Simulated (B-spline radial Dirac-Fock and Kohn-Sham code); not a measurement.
# Scattering functions of Pa¹⁷⁺

System: protactinium as Pa¹⁷⁺ in the configuration 1s2 2s2 2p6 3s2 3p6 3d10 4s2 4p6 4d10 4f14 5s2 5p6 5d6.

The computed values come from a radial B-spline solver: Dirac-Fock orbitals of the configuration average with a finite nucleus. f₀ is the Fourier transform of the spherical electron density, S the Waller-Hartree incoherent function, and s = sin θ/λ.

```
s (Å⁻¹)      f₀       S
      0  74.000   0.000
   0.05  73.736   0.223
    0.1  72.954   0.874
   0.15  71.691   1.896
    0.2  70.001   3.211
   0.25  67.952   4.729
    0.3  65.624   6.369
   0.35  63.100   8.061
    0.4  60.459   9.761
   0.45  57.774  11.439
    0.5  55.108  13.084
    0.6  50.019  16.267
    0.7  45.439  19.307
    0.8  41.438  22.183
    0.9  37.971  24.851
      1  34.946  27.280
    1.1  32.263  29.471
    1.2  29.848  31.457
    1.4  25.651  34.977
    1.6  22.205  38.112
    1.8  19.476  40.990
      2  17.400  43.660
    2.5  14.178  49.473
      3  12.131  53.964
    3.5  10.292  57.260
      4   8.611  59.730
      5   6.234  63.277
      6   5.057  65.743
```

f₀ starts at the number of electrons, 74, and has fallen to half at s ≈ 0.93 Å⁻¹. The sum of ⟨r²⟩ over the electrons is 14.40 bohr².
